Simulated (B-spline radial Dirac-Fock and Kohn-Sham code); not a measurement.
**Characteristic X-ray lines: Pa⁶⁴⁺**

System: the Pa⁶⁴⁺ ion, configuration [Ar] 3d9.

The run's input, task.json:

```json
{"items": [{
  "Z": 91,
  "q": 64,
  "cfg": [[1, 0, 2], [2, 0, 2], [2, 1, 6], [3, 0, 2], [3, 1, 6], [3, 2, 9]],
  "A": 231,
  "rrms": 5.6995,
  "do": ["binding"]
}]}
```

Command: `python xray_run.py task.json out`

Model: Dirac-Fock ΔSCF + Breit + QED. Program: a radial atomic solver. A line energy is the difference of two single-hole energies; the list is a selection of electric-dipole transitions between resolved j subshells. Correlation and solid-state effects are left out.

```tsv
line	energy (keV)	wavelength (Å)
Kβ1 (K-M3)	108.864	0.11389
Kβ3 (K-M2)	107.977	0.11482
Kα1 (K-L3)	95.986	0.12917
Kα2 (K-L2)	92.377	0.13422
Lβ3 (L1-M3)	17.261	0.71829
Lβ4 (L1-M2)	16.374	0.75722
Lη (L2-M1)	15.265	0.81219
Lℓ (L3-M1)	11.656	1.0637
```

Values without a named source are computed, but for edge energies of neutral atoms, which are taken from tables.
